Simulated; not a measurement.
CrO₄, charge -2, singlet, geometry from GFN2-xTB (such geometries of metal compounds can be far from the true shape) (a gas-phase anion, which may not be bound at this level).

Input for the program:
Input:
```yaml
crystal:
  periodic: [false, false, false]
  atoms:
    - {symbol: Cr, position_ang: [0.00000000, 0.00000000, -0.00000000]}
    - {symbol: O, position_ang: [1.11911804, 0.63621091, -1.00629935]}
    - {symbol: O, position_ang: [0.74912909, -0.80537194, 1.20830855]}
    - {symbol: O, position_ang: [-0.95622851, -1.03167988, -0.83131917]}
    - {symbol: O, position_ang: [-0.91201863, 1.20084091, 0.62930997]}
basis:
  gaussian:
    orbitals: pc-2.json
hamiltonian:
  xc: hf
total_charge: -2
```
The basis file holds pc-2 in the JSON format of the Basis Set Exchange.

What number of basis functions does HF/pc-2 run with an electronic-structure code give?

176

Estimate the total energy that HF/pc-2 returns for this input.

-1342.5427 Eh

A gas-phase anion may not be bound at this level; its values then depend on the basis.
